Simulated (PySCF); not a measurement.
The isolated species sulfolane (`O=S1(=O)CCCC1`) is ionised with Mg Kα (hν = 1253.6 eV). Calculated photoelectron kinetic energies of its computed core levels, recoil neglected:

```csv
line,kinetic energy (eV)
1,1080.08
2,1078.85
3,962.16
4,962.02
5,716.26
```

Computed with PySCF 2.14.0, delta-SCF UKS SCAN, pcX-2 on the ionised atom, pcseg-1 elsewhere, spin-free X2C.

Question: Convert to binding energies and name the level and atom behind each line. Numbering: `[O:1]=[S:2]1(=[O:3])[CH2:4][CH2:5][CH2:6][CH2:7]1`.

Answer: Against the vacuum level, binding energy = hν − kinetic energy.

```
line  binding energy (eV)    level  atoms                 environment
   1               173.52  S 2p3/2     S2             sulfonyl sulfur
   2               174.75  S 2p1/2     S2             sulfonyl sulfur
   3               291.44     C 1s  C4/C7  sp3 carbon bound to sulfur
   4               291.58     C 1s  C5/C6             ring CH2 carbon
   5               537.34     O 1s  O1/O3             sulfonyl oxygen
```

Out of reach at this photon energy: S 1s (2482.3 eV).

Question: Where does line 2 move with hν = 1486.6 eV?

Answer: To 1486.6 − 174.75 = 1311.85 eV; every photoline shifts by the change in photon energy, +233.0 eV.

The 2 C 1s values lie within 0.14 eV of each other; Gaussian lines of 0.5 eV full width would blend them into one maximum.

Question: Give the binding energy of O 1s of O1/O3 in hartree and in kJ/mol.

Answer: 537.34 eV = 19.7469 Eh = 51845 kJ/mol.

Other core shells, valence and Auger electrons aren't listed. Atoms equivalent by their bonding share one computed value, that of the first of them. Spin–orbit and ligand-field terms were added within each 2p shell after the spin-free SCF. 2p1/2 minus 2p3/2 (ligand field included): S 1.23 eV. Isolated species at its PBE0-D3(BJ)/def2-SVP geometry (one conformer only).

On Arm Neoverse N1, one thread, no GPU, on a shared host, this took 2.0 min.
